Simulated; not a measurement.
# Which method gave which barrier?

Saddle point of CH₈BFO, closed shell (CH₅B ([BH2][CH3]) + H₂O + HF → BH₃O ([BH2][OH]) + CH₄ + HF; bonds formed: C2–H7, H5–F8; dative contacts that become bonds: B1–O6; bonds broken: B1–C2, H5–O6, H7–F8), PBE0-D4/def2-TZVP structure:

B1  (-0.703, -0.477, 0.195)
C2  (0.860, -0.627, -0.644)
H3  (-1.557, -0.177, -0.600)
H4  (-0.806, -1.563, 0.694)
H5  (-0.134, 1.440, 0.710)
O6  (-0.604, 0.590, 1.305)
H7  (0.509, 0.600, -0.507)
F8  (0.474, 1.879, -0.223)
H9  (1.427, -0.053, -1.397)
H10  (0.437, -1.435, -1.240)
H11  (1.580, -0.991, 0.083)
H12  (-1.483, 0.814, 1.623)
(Å)

Program: an electronic-structure code. Basis: def2-TZVPP, with def2-QZVPP for the basis limit. Cores are frozen in the correlated methods. Extrapolation: Hartree–Fock as exp(−7.88 √X), correlation as X^−2.97. Four methods, as single points on the PBE0-D4 structures, gave these electronic barriers from the start structure: 32.2, 82.6, 94.9, 164.2 kJ/mol.

(1) The methods were, in alphabetical order, HF, MP2, PBE0-D4, SPW92. Which gave which? (Judge from chemistry; the calculation decides.)

The T1 diagnostic stays at or below 0.011.

## Answers

(1) By the calculation: SPW92 32.2; PBE0-D4 82.6; MP2 94.9; HF 164.2 kJ/mol. For comparison, CCSD(T) at an estimated basis limit (MP2 extrapolated from triple and quadruple zeta, plus CCSD(T) − MP2 in triple zeta) gives 103.5 kJ/mol.

Labels in which every atom is bracketed show which atoms are joined, not bond orders.

For scale, one of the runs: CCSD(T)/def2-TZVPP, 236 basis functions, launched by `dft run in.yaml --threads 4 --pin off --events-out ev --progress --plain --max-ram 9574MiB`. The run took 2.5 min on 4 CPU threads of an Intel Xeon (shared host), with 4.7 GiB of host memory at its peak.
